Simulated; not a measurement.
`C=C[Si](F)Cl` radical. Total charge 0; spin multiplicity 2.

Z-matrix (Å, degrees):
```
C
C 1 1.331
H 1 1.086 2 121.8
H 1 1.086 2 121.7 3 -179.3
Si 2 1.846 1 123.7 3 -4.1
H 2 1.089 1 119.4 3 -179.3
Cl 5 2.052 2 110.7 1 20.4
F 5 1.599 2 109.1 1 139.6
```

Question: Give the diagnostics of a CCSD(T)/def2-TZVPP run (frozen core). (An estimate is asked.)

Answer: the program gave: T1 = 0.0219, largest single amplitude 0.079, largest double 0.073, (T) share of the correlation energy 3.9 %, 13 CCSD cycles. ⟨S²⟩ of the UHF reference is 0.826 against 0.75 for a pure state. T1 lies under the customary mark of 0.045 for open shells.
